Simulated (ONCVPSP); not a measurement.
**Plane-wave convergence, ONCV potential for radium (Ra)**

ONCVPSP 4.0.1 input, shortened (lines: element, Z, core and valence counts, functional; n l f; lmax; l rc ep ncon nbas qcut; lloc lpopt rc5 dvloc0; l nproj debl; icmod fcfact rcfact), LDA (Perdew-Wang 92), scalar-relativistic:

```
  Ra 88.00   13    3  -001012      upf
    1    0    2.00
    2    0    2.00
    2    1    6.00
    3    0    2.00
    3    1    6.00
    3    2   10.00
    4    0    2.00
    4    1    6.00
    4    2   10.00
    4    3   14.00
    5    0    2.00
    5    1    6.00
    5    2   10.00
    6    0    2.00
    6    1    6.00
    7    0    2.00
    2
    0    3.20    0.00    4    8    3.10
    1    2.45    0.00    5   10    3.70
    2    2.65    0.22    4    7    3.10
    4    5    2.00    0.00
    0    2    3.60
    1    3    1.00
    2    3    3.50
    3    4.75    1.25
```

In the d channel the program set the typed energies aside and used 0.050, 3.550, 7.050 Ha.

Q: For each optimised wave give the share of its norm inside rc, the residual kinetic energy above qcut (Ha) and the cutoffs (Ha) for errors of 10, 1, 0.1 and 0.01 mHa per electron.

A:

| wave | norm inside rc | residual KE | 10 mHa | 1 mHa | 0.1 mHa | 0.01 mHa |
| --- | --- | --- | --- | --- | --- | --- |
| 6s | 0.989 | 1.1e-05 | 1.8 | 2.4 | 3.0 | 5.5 |
| 7s | 0.158 | 9.4e-05 | 1.4 | 2.4 | 5.0 | 19.1 |
| 6p | 0.727 | 1.6e-03 | 2.9 | 9.3 | 50.1 | 57.6 |
| p projector 2 | 0.167 | 1.8e-03 | 3.0 | 7.7 | 22.1 | 47.7 |
| p projector 3 | 0.129 | 4.4e-03 | 5.5 | 9.4 | 24.9 | 59.3 |
| d projector 1 | 0.440 | 1.2e-04 | 2.4 | 3.5 | 6.5 | 21.2 |
| d projector 2 | 0.164 | 1.4e-01 | 7.2 | 11.6 | 28.5 | 33.2 |
| d projector 3 | 0.103 | 1.4e+00 | 12.3 | 18.0 | 31.8 | 46.0 |

The occupied waves need 9.3 Ha and 50 Ha for 1 and 0.1 mHa. Note: no bound ghost flagged; GHOST(+) flagged for s at 24.4 eV, p at 204.6 eV.

Timing: the ONCVPSP run behind this needed 6.7 s (wall time) on one thread (processor not recorded).
